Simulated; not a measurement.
```yaml
crystal:
  periodic: [false, false, false]
  atoms:
    - {symbol: C, position_ang: [-11.464719, 0.903880, 1.934383]}
    - {symbol: N, position_ang: [-10.851844, -0.031590, 1.130710]}
    - {symbol: C, position_ang: [-11.553492, -1.286787, 0.535383]}
    - {symbol: C, position_ang: [-9.526746, 0.097029, 0.997982]}
    - {symbol: C, position_ang: [-8.597124, 0.952251, 1.554651]}
    - {symbol: C, position_ang: [-7.296881, 0.459085, 1.248145]}
    - {symbol: S, position_ang: [-5.451517, 1.159712, 1.605559]}
    - {symbol: C, position_ang: [-4.622613, 0.195515, 0.314416]}
    - {symbol: C, position_ang: [-3.599201, -0.000731, 0.191247]}
    - {symbol: C, position_ang: [-2.447601, 1.147585, 0.778170]}
    - {symbol: C, position_ang: [-1.418800, 0.787335, 0.258956]}
    - {symbol: S, position_ang: [0.364965, 1.408951, 0.969030]}
    - {symbol: C, position_ang: [1.022107, 0.108968, -0.232651]}
    - {symbol: C, position_ang: [2.421507, 0.092186, -0.460826]}
    - {symbol: C, position_ang: [3.702836, 0.955647, 0.096408]}
    - {symbol: C, position_ang: [4.898254, 0.717740, -0.166131]}
    - {symbol: S, position_ang: [6.246252, 1.470379, -0.023774]}
    - {symbol: C, position_ang: [7.081610, 0.014184, -0.739929]}
    - {symbol: C, position_ang: [8.684281, 0.096759, -0.781088]}
    - {symbol: C, position_ang: [9.343122, -0.945482, -1.697385]}
    - {symbol: C, position_ang: [10.748611, -0.648351, -1.690070]}
    - {symbol: S, position_ang: [12.272061, -1.395516, -1.748294]}
    - {symbol: C, position_ang: [13.162864, -0.052238, -1.168610]}
    - {symbol: C, position_ang: [14.468196, 0.131878, -1.350646]}
    - {symbol: N, position_ang: [15.793702, -0.056111, -1.613811]}
    - {symbol: C, position_ang: [12.400136, 0.783507, -0.665437]}
    - {symbol: C, position_ang: [11.150933, 0.532725, -0.477359]}
    - {symbol: S, position_ang: [9.766939, 1.625393, -0.481927]}
    - {symbol: C, position_ang: [6.254192, -0.649417, -1.313246]}
    - {symbol: C, position_ang: [4.613622, -0.563384, -0.867370]}
    - {symbol: S, position_ang: [3.294238, -1.324439, -0.892735]}
    - {symbol: C, position_ang: [0.433087, -0.987986, -0.846154]}
    - {symbol: C, position_ang: [-1.045289, -0.346943, -0.483099]}
    - {symbol: S, position_ang: [-2.609034, -1.285341, -0.649073]}
    - {symbol: C, position_ang: [-5.976962, -0.854099, -0.309941]}
    - {symbol: C, position_ang: [-7.313212, -0.708346, 0.421345]}
    - {symbol: S, position_ang: [-8.766246, -1.471040, -0.097265]}
    - {symbol: H, position_ang: [-11.235665, 0.686719, 3.166018]}
    - {symbol: H, position_ang: [-11.000089, 1.685455, 1.962938]}
    - {symbol: H, position_ang: [-12.577185, 0.978818, 2.156554]}
    - {symbol: H, position_ang: [-11.043874, -1.437784, -0.227417]}
    - {symbol: H, position_ang: [-11.238155, -1.924750, 1.474678]}
    - {symbol: H, position_ang: [-12.904967, -1.025034, 0.765732]}
    - {symbol: H, position_ang: [-9.064134, 1.820268, 2.274080]}
    - {symbol: H, position_ang: [-2.730561, 1.734546, 1.240391]}
    - {symbol: H, position_ang: [3.188002, 1.849936, 0.570178]}
    - {symbol: H, position_ang: [8.889321, -1.810186, -1.948375]}
    - {symbol: H, position_ang: [13.029495, 1.881178, -0.416216]}
    - {symbol: H, position_ang: [6.619188, -1.443682, -1.977262]}
    - {symbol: H, position_ang: [0.491699, -1.391753, -1.388805]}
    - {symbol: H, position_ang: [-5.468699, -1.522076, -0.759255]}
basis:
  gaussian: {orbitals: 6-31G}
hamiltonian: {xc: {name: B97}}
scf: {omitted_lower_state_checks: [starts]}
```

```sh
$ dft run in.yaml --threads 2 --pin off --events-out ev --progress --plain --max-ram 32768MiB --backend cuda --devices 0, --max-vram 18GiB
```

Shortened log:

```
Functional definition: B97
5260 factors; integrals over basis functions are off by at most 2.1e-4 eV
mean field evaluation 1: about -117765.7967 eV, gradient 1.1e2 eV
mean field evaluation 2: about -117613.9824 eV, gradient 2.2e2 eV
mean field evaluation 4: about -117782.1966 eV, gradient 5.0e1 eV
mean field evaluation 8: about -117799.5231 eV, gradient 2.1e1 eV
mean field evaluation 16: about -117802.2729 eV, gradient 8.9e-1 eV
mean field evaluation 32: about -117802.2763 eV, gradient 6.9e-5 eV
mean field -117802.27632976 eV, -4329.1538058680 hartree, gradient 6.9e-5 eV, S^2 0.000000; 0 other end points of the search recorded, 0 dependent functions left out
reference -117802.27638986 eV, -4329.1538080765 hartree; 159, 159 occupied and 234, 234 virtual orbitals, 5260 factors
Total energy: -117802.27638986 eV, -4329.1538080765 hartree
Checks for a lower state left out: starts
```

Run time 18 s (2 threads of AMD EPYC 7R13 on a shared host and a share (18 GiB) of an NVIDIA H100 80GB HBM3), peak host memory 1.5 GiB.
